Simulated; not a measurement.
Polarisability of the iron ion Fe+, [Ar] 3d6 4s1, at imaginary frequency. All-electron calculation, non-relativistic Kohn-Sham, PBE, spin-polarised, spherical densities, point nucleus; open shells are filled with parallel spins first. Program: a radial shooting solver on a logarithmic mesh with Libxc functionals. Response by self-consistent Sternheimer equations with the Hartree and adiabatic LDA kernel.

w (hartree)  alpha1(iw) (bohr^3)
0.00266                    25.24
0.0143                     25.14
0.0360                     24.60
0.0697                     23.02
0.118                      19.90
0.186                      15.55
0.280                      11.09
0.413                      7.494
0.605                      4.950
0.892                      3.231
1.35                       2.050
2.12                       1.206
3.59                      0.6057
6.94                      0.2260
17.5                     0.04834

Static values: alpha1 = 25.24 bohr^3 (3.740 angstrom^3; uncoupled 35.74). C6 = 125.6, triple-dipole C9 = 2185 atomic units. One-pole (London) frequency 4 C6 / (3 alpha1^2) = 0.263 hartree, against 0.473 for minus the highest occupied eigenvalue.

Cost: the run behind this took 0.82 s of wall time on one thread (processor not recorded).
